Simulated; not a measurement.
Reactions of `CS[SiH](O)F`.

Calculated with an electronic-structure code (gas phase, PBE0-D4/def2-TZVP geometries, no zero-point term in ΔE). CBS: MP2 limit from def2 TZ/QZ plus the TZ coupled-cluster correction, frozen cores. This one scheme is used for every species. Each species was taken in one conformer, which may not be the lowest.

| reaction | CCSD(T)/CBS(def2) (kcal/mol) |
| --- | --- |
| `CS[SiH](O)F` → `OC(F)[SiH2]S` | 86.6 |
| `CS[SiH](O)F` + `NB(O)F` → `N[SiH](O)F` + `CSB(O)F` | 5.5 |
| `CS[SiH](O)F` → H–F + `CS[Si]O` | 67.4 |
| `CS[SiH](O)F` + `C=COBC` → `CBO[SiH](O)F` + `C=CSC` | -22.3 |
| `CS[SiH](O)F` → `OC(S)[SiH2]F` | ? |
| `CS[SiH](O)F` + NH₃ → `CS[SiH](N)F` + H₂O | ? |
| `CS[SiH](O)F` + HCl → `CS[SiH](F)Cl` + H₂O | 1.5 |

Q: Fill in the missing values. (An estimate is asked.)

A: the program gave: `CS[SiH](O)F` → `OC(S)[SiH2]F`: +64.3 kcal/mol; `CS[SiH](O)F` + NH₃ → `CS[SiH](N)F` + H₂O: +9.5 kcal/mol.

Largest T1 diagnostic: 0.014, for `CS[Si]O`.

Wall times of runs on species here: PBE0-D4/def2-TZVP vibrational analysis (9 runs), 0.8 s to 3 min each. They ran on 2 to 4 threads of AMD EPYC 7R13 or Arm Neoverse V1 (where recorded). Some shared hosts; development build.
